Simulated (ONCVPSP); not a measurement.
Logarithmic derivatives: uranium (U), ONCV

ONCVPSP 4.0.1 input, shortened (lines: element, Z, core and valence counts, functional; n l f; lmax; l rc ep ncon nbas qcut; lloc lpopt rc5 dvloc0; l nproj debl; icmod fcfact rcfact), PBE, fully relativistic:

```
  U 92.00   13    5        4      upf
    1    0    2.00
    2    0    2.00
    2    1    6.00
    3    0    2.00
    3    1    6.00
    3    2   10.00
    4    0    2.00
    4    1    6.00
    4    2   10.00
    4    3   14.00
    5    0    2.00
    5    1    6.00
    5    2   10.00
    5    3    3.00
    6    0    2.00
    6    1    6.00
    6    2    1.00
    7    0    2.00
    3
    0    2.50    0.00    4    8    3.70
    1    1.80    0.00    3    6    4.60
    2    3.20    0.00    4    8    3.30
    3    1.95    0.00    4    8    9.20
    4    5    1.20    6.00
    0    2    2.30
    1    3    3.70
    2    2    1.70
    3    1    1.70
    1    0.40    0.00
```

Open shells are filled in proportion to 2j + 1.

The phase is arctan(r·R′/R) of the radial function R(r), unwrapped; energies in Ha, scanned from -3 to 5 Ha. A pole is an energy at which the radial function vanishes at the test radius. The pseudo phase is shifted by a multiple of π to meet the all-electron one at the reference energy, and phase errors are pseudo minus all-electron; the curves can meet again beyond the range given. Levels narrower than the energy grid can be missing from the lists of poles.

Task: For each channel, where are the poles, and over which energies does the pseudopotential scatter like the atom?

Result:

| channel | radius (bohr) | reference energy (Ha) | poles, all-electron | poles, pseudo | unbroken range about the reference energy with phases within 0.05 rad | phase error 1 Ha above the reference energy (rad) |
| --- | --- | --- | --- | --- | --- | --- |
| s | 2.53 | -0.16 | -1.61, 2.65 | -2.21, -1.61, 2.58 | -2.2 to 3.7 | -0.001 |
| p3/2 | 1.82 | -0.77 | 1.69 | 1.69 | the whole range | -0.000 |
| p1/2 | 1.82 | -1.10 | 0.62 | 0.62 | the whole range | -0.000 |
| d5/2 | 3.24 | -0.08 | 0.33, 2.88 | 0.33, 2.84, 4.27 | below 3.5 | -0.001 |
| d3/2 | 3.24 | -0.10 | 0.27, 2.77 | 0.27, 2.77 | below 3.9 | -0.000 |
| f7/2 | 1.98 | -0.11 | 0.36 | 0.37 | below 1.4 | +0.015 |
| f5/2 | 1.98 | -0.14 | 0.30 | 0.31 | below 1.3 | +0.017 |

Note: ghosts flagged at negative energy: s at -60.4 eV; GHOST(+) flagged for p3/2 at 216.3 eV, p1/2 at 299.0 eV. A true bound ghost makes a file unfit for plane-wave use.

Phases in the p1/2 channel:

```json
{"E (Ha)": "-2.98", "all-electron": "1.014", "pseudo": "1.013"}
{"E (Ha)": "-2.76", "all-electron": "0.923", "pseudo": "0.923"}
{"E (Ha)": "-2.54", "all-electron": "0.792", "pseudo": "0.792"}
{"E (Ha)": "-2.32", "all-electron": "0.595", "pseudo": "0.594"}
{"E (Ha)": "-2.10", "all-electron": "0.294", "pseudo": "0.293"}
{"E (Ha)": "-1.88", "all-electron": "-0.117", "pseudo": "-0.117"}
{"E (Ha)": "-1.66", "all-electron": "-0.537", "pseudo": "-0.537"}
{"E (Ha)": "-1.44", "all-electron": "-0.855", "pseudo": "-0.855"}
{"E (Ha)": "-1.22", "all-electron": "-1.065", "pseudo": "-1.065"}
{"E (Ha)": "-1.00", "all-electron": "-1.204", "pseudo": "-1.204"}
{"E (Ha)": "-0.78", "all-electron": "-1.301", "pseudo": "-1.301"}
{"E (Ha)": "-0.56", "all-electron": "-1.372", "pseudo": "-1.372"}
{"E (Ha)": "-0.34", "all-electron": "-1.426", "pseudo": "-1.426"}
{"E (Ha)": "-0.12", "all-electron": "-1.469", "pseudo": "-1.469"}
{"E (Ha)": "0.10", "all-electron": "-1.504", "pseudo": "-1.505"}
{"E (Ha)": "0.32", "all-electron": "-1.535", "pseudo": "-1.535"}
{"E (Ha)": "0.54", "all-electron": "-1.562", "pseudo": "-1.562"}
{"E (Ha)": "0.76", "all-electron": "-1.586", "pseudo": "-1.587"}
{"E (Ha)": "0.98", "all-electron": "-1.609", "pseudo": "-1.609"}
{"E (Ha)": "1.20", "all-electron": "-1.631", "pseudo": "-1.631"}
{"E (Ha)": "1.42", "all-electron": "-1.653", "pseudo": "-1.653"}
{"E (Ha)": "1.64", "all-electron": "-1.674", "pseudo": "-1.674"}
{"E (Ha)": "1.86", "all-electron": "-1.697", "pseudo": "-1.697"}
{"E (Ha)": "2.08", "all-electron": "-1.721", "pseudo": "-1.721"}
{"E (Ha)": "2.30", "all-electron": "-1.747", "pseudo": "-1.747"}
{"E (Ha)": "2.52", "all-electron": "-1.777", "pseudo": "-1.777"}
{"E (Ha)": "2.74", "all-electron": "-1.811", "pseudo": "-1.811"}
{"E (Ha)": "2.96", "all-electron": "-1.852", "pseudo": "-1.852"}
{"E (Ha)": "3.18", "all-electron": "-1.903", "pseudo": "-1.903"}
{"E (Ha)": "3.40", "all-electron": "-1.970", "pseudo": "-1.970"}
{"E (Ha)": "3.62", "all-electron": "-2.061", "pseudo": "-2.061"}
{"E (Ha)": "3.84", "all-electron": "-2.191", "pseudo": "-2.191"}
{"E (Ha)": "4.06", "all-electron": "-2.387", "pseudo": "-2.387"}
{"E (Ha)": "4.28", "all-electron": "-2.690", "pseudo": "-2.690"}
{"E (Ha)": "4.50", "all-electron": "-3.108", "pseudo": "-3.108"}
{"E (Ha)": "4.72", "all-electron": "-3.541", "pseudo": "-3.541"}
{"E (Ha)": "4.94", "all-electron": "-3.865", "pseudo": "-3.865"}
```

The phases are scanned on a grid, which can step over a narrow ghost, so a range of agreement may be shorter than given.

The ONCVPSP run behind this took 11 s (wall time) on one thread (processor not recorded).
